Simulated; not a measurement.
InMe2(OiPr) (C₅H₁₃InO), relaxed as a singlet with RKS PBE-D4/def2-SVP, starting from the GFN2-xTB geometry. Force threshold 0.02 eV/Å.

In the def2 sets In takes a core potential; there is no spin–orbit coupling.

Start:

```tsv
atom	x (Å)	y (Å)	z (Å)
In1	-0.7772	1.2079	-0.8218
C2	-2.9843	1.5402	-0.8996
H3	-3.4336	0.6264	-0.5203
H4	-3.2997	1.7246	-1.9236
H5	-3.2594	2.3851	-0.2731
C6	1.1813	2.1176	-1.4680
H7	1.0128	3.0521	-1.9937
H8	1.6778	1.4063	-2.1251
H9	1.7971	2.2909	-0.5875
O10	-0.5321	-0.5794	0.0287
C11	0.6739	-1.1294	0.4666
C12	0.5516	-2.6551	0.4694
C13	1.0285	-0.6155	1.8637
H14	1.4992	-0.8539	-0.2185
H15	-0.2468	-2.9533	1.1442
H16	1.4854	-3.1115	0.7880
H17	0.3051	-3.0026	-0.5313
H18	1.1352	0.4718	1.8331
H19	0.2273	-0.8635	2.5559
H20	1.9579	-1.0586	2.2127
```

Question: Estimate the energy that the relaxation releases and the steps that it takes.

Answer: 17.4 kJ/mol, in 8 steps; 14 s on 4 threads of Arm Neoverse V2 on a shared host. No frequencies were taken in this run, so the end may be a saddle point.

Question: Does the start keep its bonding?

Answer: By distances, no bond broke or formed. The bond that changes most is In1–C6, from 2.25 to 2.18 Å (atoms count from 1).

Question: Predict the relaxed structure.

Answer: 
```xyz
20

In   -0.822    1.192   -0.838
C    -2.947    1.585   -0.968
H    -3.483    0.687   -0.608
H    -3.243    1.809   -2.011
H    -3.209    2.453   -0.331
C     1.084    2.072   -1.410
H     0.939    3.008   -1.980
H     1.642    1.343   -2.031
H     1.674    2.281   -0.497
O    -0.594   -0.610    0.113
C     0.665   -1.137    0.480
C     0.572   -2.666    0.464
C     1.088   -0.609    1.857
H     1.463   -0.839   -0.253
H    -0.201   -3.003    1.186
H     1.538   -3.141    0.734
H     0.273   -3.021   -0.542
H     1.187    0.497    1.838
H     0.317   -0.868    2.612
H     2.060   -1.033    2.185
```
Bond lengths: 2 × C–In 2.17 to 2.18 Å; 2 × C–C 1.53 Å; 1 × C–O 1.41 Å; 1 × In–O 2.05 Å; 13 × C–H 1.11 to 1.12 Å.
